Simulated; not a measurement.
Ionisation ladder of americium, from Am66+ to Am87+. Each ion is in the ground configuration listed by NIST, and IE = E(next ion) - E(this ion). Method: scalar-relativistic Kohn-Sham, LDA (Slater exchange, VWN5 correlation), spin-polarised, spherical densities, finite nucleus; open shells are filled with parallel spins first (spin-orbit coupling, left out, can overturn this in heavy ions); Fermi nuclear charge, rms radius 5.9048 fm; computed with a radial shooting solver on a logarithmic mesh with Libxc functionals.

| species | configuration | IE, Delta-SCF (eV) | -e(HOMO) (eV) | HOMO | IE, NIST (eV) | kind | error (eV) |
|---|---|---|---|---|---|---|---|
| Am66+ | [Ar] 3d10 4s1 | 5071.6 | 5035.8 | 4s up | 5050 | theory | +21.6 |
| Am67+ | [Ar] 3d10 | 8139.5 | 8057.0 | 3d | 8040 | theory | +99.5 |
| Am68+ | [Ar] 3d9 | 8316.1 | 8233.2 | 3d down | 8210 | theory | +106.1 |
| Am69+ | [Ar] 3d8 | 8493.6 | 8410.3 | 3d down | 8390 | theory | +103.6 |
| Am70+ | [Ar] 3d7 | 8671.9 | 8588.2 | 3d down | 8590 | theory | +81.9 |
| Am71+ | [Ar] 3d6 | 8850.6 | 8766.7 | 3d down | 8770 | theory | +80.6 |
| Am72+ | [Ar] 3d5 | 9079.1 | 8992.4 | 3d up | 8950 | theory | +129.1 |
| Am73+ | [Ar] 3d4 | 9263.9 | 9176.7 | 3d up | 9380 | theory | -116.1 |
| Am74+ | [Ar] 3d3 | 9449.5 | 9362.0 | 3d up | 9560 | theory | -110.5 |
| Am75+ | [Ar] 3d2 | 9635.9 | 9548.0 | 3d up | 9770 | theory | -134.1 |
| Am76+ | [Ar] 3d1 | 9822.6 | 9734.6 | 3d up | 9960 | theory | -137.4 |
| Am77+ | [Ar] | 10806.9 | 10731.8 | 3p | 10490 | theory | +316.9 |
| Am78+ | [Ne] 3s2 3p5 | 10972.8 | 10898.0 | 3p down | 10650 | theory | +322.8 |
| Am79+ | [Ne] 3s2 3p4 | 11136.2 | 11062.6 | 3p down | 10830 | theory | +306.2 |
| Am80+ | [Ne] 3s2 3p3 | 11347.4 | 11269.6 | 3p up | 11000 | theory | +347.4 |
| Am81+ | [Ne] 3s2 3p2 | 11516.2 | 11438.7 | 3p up | 12400 | theory | -883.8 |
| Am82+ | [Ne] 3s2 3p1 | 11682.4 | 11606.1 | 3p up | 12600 | theory | -917.6 |
| Am83+ | [Ne] 3s2 | 13047.4 | 12976.0 | 3s | 13000 | theory | +47.4 |
| Am84+ | [Ne] 3s1 | 13233.6 | 13161.6 | 3s up | 13190 | theory | +43.6 |
| Am85+ | [Ne] | 28285 | 28077 | 2p | 27110 | theory | +1175.1 |
| Am86+ | [He] 2s2 2p5 | 28733 | 28526 | 2p down | 27550 | theory | +1183.0 |
| Am87+ | [He] 2s2 2p4 | 29172 | 28970 | 2p down | 28040 | theory | +1132.1 |

Reference values: NIST Atomic Spectra Database (exp. = measured, semi-emp. = semi-empirical, theory = theoretical value adopted there). The ionisation energy per charge of the ion left behind rises most, in proportion, at Am85+ ([Ne]), from 155.69 to 328.90 eV. Open shells are spherical and high-spin; term and fine-structure splittings are not resolved. Spin-orbit splitting is averaged out at the scalar-relativistic level.

Run times: 23 timed runs behind this took 0.06 to 0.14 s of wall time each (median 0.11 s), on one thread (processor not recorded).
